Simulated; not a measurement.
A set of 12 reactions (redistribution), with CCSD(T)/CBS values in kJ/mol:

```csv
reaction,ΔE
`[CH3][Al]([OH])[Br]` + `[OH][Zr]([OH])([F])[F]` → `[OH][Al]([OH])[Br]` + `[CH3][Zr]([OH])([F])[F]`,47.2
`[CH3][Al]([OH])[Br]` + `[F][Sn][SH]` → `[OH][Al]([F])[Br]` + `[CH3][Sn][SH]`,-41.1
`CO[SiH2]C[SiH3]` + `FC[BH][AlH2]` → `CO[SiH2][BH][AlH2]` + `FCC[SiH3]`,78.2
`CC[SiH2][SnH3]` + `[Cl][Mg][Cl]` → `Cl[SiH2][SnH3]` + `C[CH2][Mg][Cl]`,127.2
`O[SiH](Cl)CCl` + `[O]=[W]([OH])([OH])=[S]` → `O[SiH](O)CCl` + `[O]=[W]([OH])(=[S])[Cl]`,-31.0
`CO[SiH](N)Cl` + `[NH2][V]([NH2])(=[O])[OH]` → `CO[SiH](O)Cl` + `[NH2][V]([NH2])([NH2])=[O]`,-0.5
`C[SiH2]N[SiH2]F` + `[F][Ti]([F])([Cl])[SeH]` → `C[SiH2]N[SiH2]Cl` + `[F][Ti]([F])([F])[SeH]`,32.9
`[SiH3][SnH]([Cl])[Cl]` + `C[CH2][Al]([Cl])[Br]` → `C[CH2][Al]([SiH3])[Cl]` + `[Cl][SnH]([Cl])[Br]`,97.7
`CC[SiH2][SnH3]` + `FC(F)(F)[TeH]` → `CC[SiH2][TeH]` + `F[C](F)(F)[SnH3]`,-56.5
`NC[SiH2][GeH3]` + `NN[SiH3]` → `N[SiH2][GeH3]` + `NCN[SiH3]`,-182.5
`[OH][SnH2][CH2][SiH3]` + `CB(N)Cl` → `[CH3][SnH2][CH2][SiH3]` + `NB(O)Cl`,-70.8
`C[B]([SiH3])[SnH3]` + `C[Si](C)(F)F` → `C[Si](F)(F)[SnH3]` + `CB(C)[SiH3]`,-2.9
```

Program: an electronic-structure code. Geometries: PBE0-D4/def2-TZVP. ΔE: electronic, gas phase. CBS: MP2 limit from def2 TZ/QZ plus the TZ coupled-cluster correction, frozen cores. This one scheme is used for every species. DFT in def2-TZVPP. B3LYP here is the variant with VWN-RPA as its local correlation; programs differ in this. def2 core potentials past Kr. For Br, Ge, Mg, Se, Sn, Te, Ti, V, W, Zr outer-core shells are correlated without core-valence functions, which leaves a few kJ/mol of doubt a bond. Scalar relativity is left out up to krypton. One conformer a species, not always the lowest. Close contacts that the SMILES don't draw, and that count in the energies: Al···F 2.14 Å in `FC[BH][AlH2]`.

Problem. Give the mean, mean absolute and largest difference (level minus CCSD(T)/CBS, kJ/mol) for: PBE-D4, PBE0-D4, B3LYP-D4, ωB97X-V, B2PLYP, PBE, r2SCAN, B3LYP, HF/def2-TZVPP, MP2/def2-TZVPP, SCS-MP2/def2-TZVPP, CCSD/def2-TZVPP, HF/CBS(def2), CCSD/CBS(def2). (Estimate.)

Solution. The calculation gave: 
```tsv
level	mean	mean absolute	largest
PBE-D4	1.5	10.2	19.4
PBE0-D4	0.5	6.5	-13.4
B3LYP-D4	0.9	4.5	10.9
ωB97X-V	1.9	6.4	-16.7
B2PLYP	0.1	2.1	6.5
PBE	1.1	10.7	21.4
r2SCAN	2.1	4.7	12.5
B3LYP	0.3	5.3	14.2
HF/def2-TZVPP	-2.8	6.1	-13.2
MP2/def2-TZVPP	-1.3	5.0	-13.2
SCS-MP2/def2-TZVPP	-1.5	2.9	-9.9
CCSD/def2-TZVPP	-1.8	2.8	-8.0
HF/CBS(def2)	-2.7	5.6	14.0
CCSD/CBS(def2)	-0.7	1.5	-4.1
```

The largest T1 diagnostic in the set is 0.032, for `[NH2][V]([NH2])([NH2])=[O]` (customary mark 0.02).

CCSD(T)/CBS is a level of theory with its own doubt, and the functionals carry their triple-zeta basis error, so these figures describe this set and don't rank the functionals.

Wall-clock times of runs on species here (3 to 15 atoms): PBE-D4/def2-TZVPP single point (46 runs), 0.55 to 5.5 s each on 2 to 4 threads, plus one NVIDIA H100 GPU for 3 of the runs; B3LYP-D4/def2-TZVPP single point (46 runs), 0.7 to 12 s each on 2 to 4 threads, plus one NVIDIA H100 GPU for 3 of the runs; PBE0-D4/def2-TZVP relaxation (46 runs), 4.1 s to 1.7 min each on 2 to 4 threads, plus one NVIDIA H100 GPU for 7 of the runs; CCSD(T)/def2-TZVPP single point (46 runs), 2.1 s to 9.1 min each on 2 to 4 threads, plus one NVIDIA H100 GPU for 9 of the runs. They ran on various AMD EPYC, Arm Neoverse and Intel Xeon processors (where recorded). Some hosts and some GPUs were shared, so the times are rough. The program was a development build.
